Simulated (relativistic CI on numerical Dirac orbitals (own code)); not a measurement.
**Inner-shell lines of Ho LXIV**

Calculated at this level of theory: Dirac-Coulomb-Breit CI, separate exchange-only KLI orbitals for each configuration, QED by a radiative potential, unscaled Slater integrals (own radial code, finite nucleus).

Configuration list: 1s²2s², 1s2s²2p, 1s2s²3p, 1s²2s2p, 1s2s2p², 1s2s2p3p. Levels of other configurations are missing.

The table holds the strongest lines. The upper levels have an inner-shell vacancy. Auger decay, open to those above the ionisation limit, is not computed, and radiative decays to configurations outside the model are missing too. Absolute energies can be off by a few tenths of a per cent, so close lines can change order. LS names give the leading component, which can be well under half, for lower levels too. Brackets number the levels in order of energy.

| λ (Å) | Upper | Lower | A (s⁻¹) | gA (s⁻¹) |
| --- | --- | --- | --- | --- |
| 0.261481 | 1s2s2p² ⁵P2 [11] | 1s²2s2p ³P°2 [4] | 3.64e+15 | 1.82e+16 |
| 0.261456 | 1s2s2p² ⁵P1 [8] | 1s²2s2p ³P°1 [3] | 7.27e+15 | 2.18e+16 |
| 0.261378 | 1s2s2p² ³D2 [15] | 1s²2s2p ¹P°1 [5] | 4.23e+15 | 2.11e+16 |
| 0.261344 | 1s2s2p² ³D3 [13] | 1s²2s2p ³P°2 [4] | 7.61e+15 | 5.33e+16 |
| 0.261176 | 1s2s²2p ³P°1 [6] | 1s²2s² ¹S0 [1] | 7.94e+15 | 2.38e+16 |
| 0.261169 | 1s2s2p² ³D1 [17] | 1s²2s2p ¹P°1 [5] | 6.84e+15 | 2.05e+16 |
| 0.261079 | 1s2s2p² ³P1 [14] | 1s²2s2p ³P°2 [4] | 5.58e+15 | 1.67e+16 |
| 0.260846 | 1s2s2p² ¹D2 [19] | 1s²2s2p ¹P°1 [5] | 3.60e+15 | 1.80e+16 |
| 0.25611 | 1s2s2p² ⁵P3 [20] | 1s²2s2p ³P°2 [4] | 4.39e+15 | 3.07e+16 |
| 0.256003 | 1s2s2p² ³D2 [15] | 1s²2s2p ³P°1 [3] | 1.09e+16 | 5.43e+16 |
| 0.255983 | 1s2s2p² ³P1 [14] | 1s²2s2p ³P°0 [2] | 1.00e+16 | 3.01e+16 |
| 0.255827 | 1s2s2p² ³P0 [16] | 1s²2s2p ³P°1 [3] | 1.48e+16 | 1.48e+16 |
| 0.255803 | 1s2s2p² ³D1 [17] | 1s²2s2p ³P°1 [3] | 8.44e+15 | 2.53e+16 |
| 0.255727 | 1s2s2p² ¹P1 [23] | 1s²2s2p ¹P°1 [5] | 2.03e+16 | 6.09e+16 |
| 0.255651 | 1s2s2p² ³P2 [21] | 1s²2s2p ³P°2 [4] | 1.87e+16 | 9.37e+16 |
| 0.255645 | 1s2s²2p ¹P°1 [12] | 1s²2s² ¹S0 [1] | 1.54e+16 | 4.63e+16 |
| 0.255642 | 1s2s2p² ³D1 [17] | 1s²2s2p ³P°0 [2] | 4.95e+15 | 1.48e+16 |
| 0.255544 | 1s2s2p² ³P2 [24] | 1s²2s2p ¹P°1 [5] | 4.83e+15 | 2.42e+16 |
| 0.255493 | 1s2s2p² ¹D2 [19] | 1s²2s2p ³P°1 [3] | 3.98e+15 | 1.99e+16 |
| 0.255477 | 1s2s2p² ³S1 [22] | 1s²2s2p ³P°2 [4] | 1.00e+16 | 3.00e+16 |

Time and hardware: the run behind this took 0.19 s of wall time on one thread (processor not recorded).
